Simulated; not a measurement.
The numbers below are computed, except where a source is named.
All-electron atom: Gd IV in [Xe] 4f6 5d1 (not the ground configuration).

Level of theory: Dirac Kohn-Sham, PBE, spin-unpolarised, spherical densities, finite nucleus; open shells are shared between the two j in proportion to 2j + 1; Fermi nuclear charge, rms radius 5.1569 fm (a radial shooting solver on a logarithmic mesh with Libxc functionals).

Energy parts (eV):
part                      energy
total                 -306873.32
kinetic                334598.11
electron-nucleus      -751821.89
Hartree                117117.77
exchange-correlation    -6767.31

Orbitals (lengths in bohr, moments of r in powers of bohr; <r^-3> diverges for s and p1/2; r(max) is where P^2 peaks):
orbital,occ.,eigenvalue (eV),<r^-3>,<r>,r(max)
1s1/2,2,-50075.30,-,0.02191,0.01392
2s1/2,2,-8292.334,-,0.09276,0.07917
2p1/2,2,-7876.021,-,0.07746,0.05982
2p3/2,4,-7180.249,9902,0.08430,0.06564
3s1/2,2,-1865.455,-,0.2440,0.2245
3p1/2,2,-1684.940,-,0.2336,0.2117
3p3/2,4,-1542.235,2099,0.2467,0.2240
3d3/2,4,-1230.335,352.5,0.2188,0.1781
3d5/2,6,-1199.254,313.3,0.2228,0.1815
4s1/2,2,-402.6433,-,0.5518,0.5157
4p1/2,2,-332.2637,-,0.5634,0.5199
4p3/2,4,-300.3183,471.1,0.5926,0.5459
4d3/2,4,-184.2303,67.52,0.6266,0.5531
4d5/2,6,-178.4214,59.23,0.6367,0.5614
5s1/2,2,-78.5544,-,1.303,1.182
5p1/2,2,-58.4348,-,1.439,1.279
5p3/2,4,-53.6282,70.32,1.520,1.349
4f5/2,2.57143,-41.2207,8.892,0.8034,0.5572
4f7/2,3.42857,-40.4022,8.597,0.8122,0.5617
5d3/2,0.4,-26.8269,5.902,2.055,1.716
5d5/2,0.6,-26.3280,5.145,2.090,1.746

The highest occupied level is 5d5/2 at -26.328 eV. The density falls to 0.001 e/bohr^3 at r = 3.45 bohr. The electron density at the nucleus is 6.285e+05 e/bohr^3.

Time and hardware: the run behind this took 0.15 s on one thread (processor not recorded).
